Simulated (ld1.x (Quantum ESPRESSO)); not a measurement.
## revPBE TM dataset for molybdenum, scalar-relativistic all-electron reference.

```
Element                 : molybdenum (Mo)
Generator               : ld1.x (Quantum ESPRESSO) 7.5
Type                    : norm-conserving Troullier–Martins (Kleinman–Bylander form)
Functional              : revPBE
Relativity              : scalar-relativistic
Frozen core             : [Kr]
Valence charge          : 6
Reference configuration : 4d6 5s0 5p0
Partial waves           : 5s (bound, empty): rc 3.25 bohr; 5p (bound, empty): rc 3.70 bohr; 4d (bound): rc 1.50 bohr
Local potential         : all-electron potential smoothed inside 2.25 bohr (lloc = -1)
Core correction         : a·sin(br)/r model core inside 1.00 bohr
```

All-electron outer shells of the reference configuration (revPBE, scalar-relativistic, ld1.x):

| shell | level (eV) | outermost node (bohr) | outermost maximum (bohr) |
| --- | --- | --- | --- |
| 4s | -62.12 | 0.51 | 0.99 |
| 4p | -36.38 | 0.52 | 1.08 |
| 5s | -3.34 | 1.35 | 3.04 |
| 4d | -2.23 | 0.53 | 1.40 |
| 5p | -0.73 | 1.56 | 4.65 |

Estimate the cutoffs (Ry, on a coarse ladder) from which the occupation-weighted sum of valence levels, in a spherical-Bessel basis at the reference potential, stays within 10 and 1 mRy of its value at 400 Ry.

45 Ry and 55 Ry.

What does a ghost test show?

Ghost state, extra bound levels that the all-electron valence spectrum of the same l lacks: s at -12.6 eV. A true bound ghost makes a file unfit for plane-wave use. The logarithmic derivative shows an extra or strongly shifted pseudo pole above the reference energy (p near 1.47 Ry).

Its largest configuration-test error is -764 meV (4d3 5s0 5p0). 1 of 7 tests not solved or not reliable. Not counted: 4d4 5s1 5p1 (solver errors, printed error -3.0 eV).

Timing: the run behind this took 1.7 s on one thread (processor not recorded).
